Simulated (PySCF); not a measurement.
Order these species by their calculated properties.

All species are isolated and taken at one optimised geometry (atoms past krypton carry core potentials, spin–orbit coupling is left out); the electronic structure was computed with PySCF and density fitting.

The conformers computed, where there is a choice (atom-mapped SMILES and torsion angles):
- `[CH3:1][S:2](=[O:3])(=[O:4])[CH2:5][C:6](=[O:7])[O:8][SiH3:9]`: C1–S2–C5–C6 73°, S2–C5–C6–O7 -73°, C5–C6–O8–Si9 -170°
- `[BH2:1][PH:2][SiH2:3][CH2:4][CH2:5][CH3:6]`: B1–P2–Si3–C4 177°, P2–Si3–C4–C5 172°, Si3–C4–C5–C6 62°
- `[CH3:1][CH2:2][B:3]([CH3:4])[PH:5][SiH3:6]`: C1–C2–B3–C4 16°, C2–B3–P5–Si6 -124°
- `[CH3:1][Si@@H:2]([NH2:3])[SiH3:4]`: H–N3–Si2–C1 -54°, H–N3–Si2–C1 169°
- `[CH3:1][SiH2:2][NH:3][SiH3:4]`: C1–Si2–N3–Si4 -119°
- `[NH2:1][C:2](=[O:3])[F:4]`: H–N1–C2–O3 0°, H–N1–C2–O3 180°

Task: Rank by dipole moment, highest first (CAM-B3LYP/def2-SVPD at PBE0-D3(BJ)/def2-SVP geometries).
A. `CS(=O)(=O)CC(=O)O[SiH3]`
B. `CCB(C)P[SiH3]`
C. `BP[SiH2]CCC`
D. `[CH3][Mo]([CH3])(=[O])=[O]`

Result: D (3.57 D), A (3.39 D), C (1.93 D), B (1.17 D).

Task: Rank by HOMO–LUMO gap, lowest first (CAM-B3LYP/def2-SVPD at PBE0-D3(BJ)/def2-SVP geometries).
A. `CS(=O)(=O)CC(=O)O[SiH3]`
B. `BP[SiH2]CCC`
C. `[H][In]([H])([H])<-[NH2]C(C)(C)C`
D. `[CH3][Mo]([CH3])(=[O])=[O]`

Result: B (7.89 eV), D (8.35 eV), C (9.02 eV), A (10.08 eV).

Task: Rank by smallest rotational constant, lowest first (PBE0-D3(BJ)/def2-SVP).
A. `BP[SiH2]CCC`
B. `CS(=O)(=O)CC(=O)O[SiH3]`
C. `[CH3][Mo]([CH3])(=[O])=[O]`
D. `C[Si@@H](N)[SiH3]`
E. `CCB(C)P[SiH3]`
F. `NC(=O)F`
G. `C[SiH2]N[SiH3]`
H. `c1(cccs1)[SiH3]`

Result: B (0.617 GHz), A (0.791 GHz), E (0.946 GHz), H (1.324 GHz), G (1.753 GHz), D (2.055 GHz), C (2.889 GHz), F (5.656 GHz).

Task: By how much do the two ends of that ranking differ?

Result: By 5.039 GHz, between `NC(=O)F` and `CS(=O)(=O)CC(=O)O[SiH3]`.

Task: Rank by lowest triplet excitation (Tamm–Dancoff), highest first (TDA CAM-B3LYP/def2-SVPD at PBE0-D3(BJ)/def2-SVP geometries).
A. `CCB(C)P[SiH3]`
B. `BP[SiH2]CCC`
C. `CS(=O)(=O)CC(=O)O[SiH3]`
D. `[H][In]([H])([H])<-[NH2]C(C)(C)C`

Result: D (5.77 eV), C (5.18 eV), A (4.31 eV), B (3.51 eV).

Task: Rank by static isotropic polarisability, highest first (CAM-B3LYP/def2-SVPD at PBE0-D3(BJ)/def2-SVP geometries).
A. `[CH3][Mo]([CH3])(=[O])=[O]`
B. `BP[SiH2]CCC`
C. `[H][In]([H])([H])<-[NH2]C(C)(C)C`
D. `CCB(C)P[SiH3]`

Result: B (110.5 au), D (108.6 au), C (102.7 au), A (71.4 au).

Task: By how much do the two ends of that ranking differ?

Result: By 39.1 au, between `BP[SiH2]CCC` and `[CH3][Mo]([CH3])(=[O])=[O]`.

Task: Rank by lowest singlet excitation, lowest first (TDDFT CAM-B3LYP/def2-SVPD at PBE0-D3(BJ)/def2-SVP geometries).
A. `CS(=O)(=O)CC(=O)O[SiH3]`
B. `[H][In]([H])([H])<-[NH2]C(C)(C)C`
C. `[CH3][Mo]([CH3])(=[O])=[O]`
D. `CCB(C)P[SiH3]`
E. `BP[SiH2]CCC`

Result: C (4.10 eV), E (4.84 eV), D (5.06 eV), A (5.66 eV), B (6.16 eV).

Task: Give the two extremes of that set as wavelengths.

Result: `[CH3][Mo]([CH3])(=[O])=[O]`: 302 nm; `[H][In]([H])([H])<-[NH2]C(C)(C)C`: 201 nm.

Wall-clock times: PBE0-D3(BJ)/def2-SVP geometry optimisation (8 runs, 6 to 18 atoms), 12 s to 8.1 min each; TDDFT CAM-B3LYP/def2-SVPD (5 runs, 11 to 20 atoms), 92 s to 27 min each. They ran on one thread of Arm Neoverse V1 or Intel Xeon at 2.5 GHz (where recorded). The times give a sense of scale, and aren't a controlled comparison. Some hosts were shared with other jobs.
